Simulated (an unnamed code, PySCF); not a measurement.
Constitutional and geometric isomers with formula C2H4BN. Gas-phase values, no solvent. One relaxed conformer stands for each flexible species; it need not be the lowest. Strings in code marks are SMILES.

Quantity: vertical ionisation energy (energy after one electron is removed minus that of the parent at the parent's geometry), in eV. The restricted reference of `[H]/B=C/N=C` is unstable towards unrestricted orbitals.

Level 1: frozen-core CCSD(T)/cc-pVTZ // CAM-B3LYP-D3(BJ)/def2-TZVP (unnamed code)
Level 2: minus the HOMO energy of HF/3-21G // CAM-B3LYP-D3(BJ)/def2-TZVP (PySCF)
Level 3: minus the HOMO energy of HF/STO-3G // CAM-B3LYP-D3(BJ)/def2-TZVP (PySCF)
Level 4: HF/6-31G* // CAM-B3LYP-D3(BJ)/def2-TZVP (PySCF)

| species | level 1 | level 2 | level 3 | level 4 |
|---|---|---|---|---|
| `[H]/B=C/N=C` | 8.71 | (withheld) | 6.61 | (withheld) |
| `BNC#C` | 9.69 | 9.74 | 7.97 | 8.28 |
| `B=NC=C` | 9.24 | 8.96 | (withheld) | 7.58 |

Question: What belongs in the gaps?

Answer: 
- `[H]/B=C/N=C`, level 2: 8.30
- `[H]/B=C/N=C`, level 4: 7.06
- `B=NC=C`, level 3: 7.37
